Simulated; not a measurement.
Cost and result for the atomization energy of CH₈ClNOSi₂, SMILES `CO[Si](N)([SiH3])Cl` (14 atoms, 13 bonds).

Z-matrix (Å, degrees):
```
C
O 1 1.414
H 1 1.094 2 110.5
H 1 1.094 2 111.3 3 -121.1
H 1 1.091 2 108.0 3 119.1
Si 2 1.630 1 124.8 3 75.9
Si 6 2.332 2 104.8 1 -178.6
N 6 1.705 2 111.6 1 53.6
Cl 6 2.071 2 110.7 1 -60.9
H 7 1.486 6 111.3 2 54.1
H 7 1.489 6 109.8 2 -66.7
H 7 1.488 6 109.2 2 174.6
H 8 1.006 6 121.1 2 -137.1
H 8 1.007 6 121.9 2 68.1
```

The species carries charge 0 and has multiplicity 1. All single points use the PBE0-D4/def2-TZVP geometry. It is one conformer, not always the lowest. Program: an electronic-structure code. All runs use 2 threads of an AMD EPYC 7R13 on a shared host and a share of an NVIDIA H100 80 GB. Times are those of one run each, without the atoms' runs, and a repeat can differ threefold. Electronic energies, without spin–orbit coupling; frozen cores. CCSD(T)/CBS adds CCSD(T) − MP2 in def2-TZVPP to the MP2 limit, and its time is that of the two runs behind it. T1 = 0.011. B3LYP takes the VWN-RPA correlation (the form of Gaussian; ORCA's B3LYP/G).

CCSD(T)/CBS is a level of theory with its own doubt, some kJ/mol a heavy atom from the limit and from the frozen cores, so smaller differences don't rank the functionals.

| level | functions | wall time |
| --- | --- | --- |
| PBE0-D4/def2-TZVPP | 331 | 1.8 s |
| PBE-D4/def2-TZVPP (with forces) | 331 | 2.1 s |
| B2PLYP/def2-TZVPP | 331 | 2.3 s |
| B3LYP-D4/def2-TZVPP (with forces) | 331 | 2.5 s |
| r2SCAN-D4/def2-TZVPP (with forces) | 331 | 2.7 s |
| ωB97X-V/def2-TZVPP | 331 | 2.7 s |
| ωB97M-V/def2-TZVPP (with forces) | 331 | 3.4 s |
| MP2/def2-QZVPP | 621 | 3.6 s |
| CCSD(T)/def2-TZVPP | 331 | 7 s |
| CCSD(T)/CBS(def2) | – | 11 s |

Problem. What atomization energy does each give, and how far from CCSD(T)/CBS? (Estimate.)

Solution. Computed: 
```tsv
level	atomization (kcal/mol)	difference from CCSD(T)/CBS	per bond
PBE0-D4/def2-TZVPP	1168.1	-8.0	-0.6
PBE-D4/def2-TZVPP (with forces)	1184.7	8.6	0.7
B2PLYP/def2-TZVPP	1157.6	-18.5	-1.4
B3LYP-D4/def2-TZVPP (with forces)	1172.8	-3.3	-0.3
r2SCAN-D4/def2-TZVPP (with forces)	1173.6	-2.5	-0.2
ωB97X-V/def2-TZVPP	1181.4	5.3	0.4
ωB97M-V/def2-TZVPP (with forces)	1178.1	2.0	0.2
MP2/def2-QZVPP	1175.8	-0.3	0.0
CCSD(T)/def2-TZVPP	1140.6	-35.5	-2.7
CCSD(T)/CBS(def2)	1176.1	0.0	0.0
```

The D4 term adds +14.3 kcal/mol with B3LYP and +7.6 kcal/mol with PBE0; it sums over pairs of atoms, weighted by their polarisabilities, and B3LYP, whose exchange is more repulsive, gets the larger term. From PBE to PBE0 (25 % exact exchange), in def2-TZVPP and without D4, the atomization energy moves by −15.4 kcal/mol: exact exchange takes away binding that semilocal exchange gives to molecules. In def2-TZVPP, CCSD(T) changes the Hartree–Fock value by +289.8 kcal/mol (the triples alone add +16.1 kcal/mol) and MP2 changes it by +303.8 kcal/mol; breaking electron pairs costs correlation energy, which Hartree–Fock lacks.
